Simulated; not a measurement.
Species: C4H10Si2, net charge 0, singlet state. SMILES: C1[SiH2]C=C[SiH2]C1

Atoms: C1, C2, Si3, C4, C5, Si6, H7, H8, H9, H10, H11, H12, H13, H14, H15, H16. Bonds: C1-C2, C1-Si6, C1-H7, C2-Si3, C2-H8, Si3-C4, Si3-H9, Si3-H10, C4-C5, C4-H11, C4-H12, C5-Si6, C5-H13, C5-H14, Si6-H15, Si6-H16.

Optimised bond lengths (Å) and angles (degrees) at several levels: HF/def2-TZVP with the program; SVWN5/def2-TZVP with the program; PBE/def2-TZVP with the program; r2SCAN/def2-TZVP with the program; B3LYP-D3(BJ)/def2-TZVP with the program; PBE0/def2-TZVP with the program; wB97X-V/def2-TZVP with the program.

```tsv
coordinate	HF/def2-TZVP	SVWN5/def2-TZVP	PBE/def2-TZVP	r2SCAN/def2-TZVP	B3LYP-D3(BJ)/def2-TZVP	PBE0/def2-TZVP	wB97X-V/def2-TZVP
C1-C2	1.331	1.341	1.351	1.345	1.342	1.340	1.341
C1-Si6	1.878	1.857	1.879	1.869	1.872	1.870	1.875
C1-H7	1.082	1.102	1.100	1.093	1.090	1.092	1.093
Si3-C4	1.884	1.866	1.891	1.879	1.882	1.879	1.879
Si3-H9	1.480	1.499	1.500	1.489	1.485	1.490	1.488
Si3-H10	1.482	1.502	1.502	1.492	1.487	1.492	1.490
C4-C5	1.545	1.525	1.547	1.545	1.545	1.537	1.545
C4-H11	1.087	1.105	1.103	1.096	1.094	1.095	1.096
C2-C1-Si6	124.8	124.2	124.5	124.5	124.6	124.5	124.5
C2-C1-H7	117.8	118.3	118.1	117.9	118.0	118.1	117.8
Si6-C1-H7	117.4	117.5	117.4	117.6	117.4	117.5	117.7
C1-Si6-C5	109.1	109.1	109.4	109.1	109.0	109.3	109.0
C1-Si6-H15	109.3	109.2	109.2	109.2	109.3	109.2	109.2
```
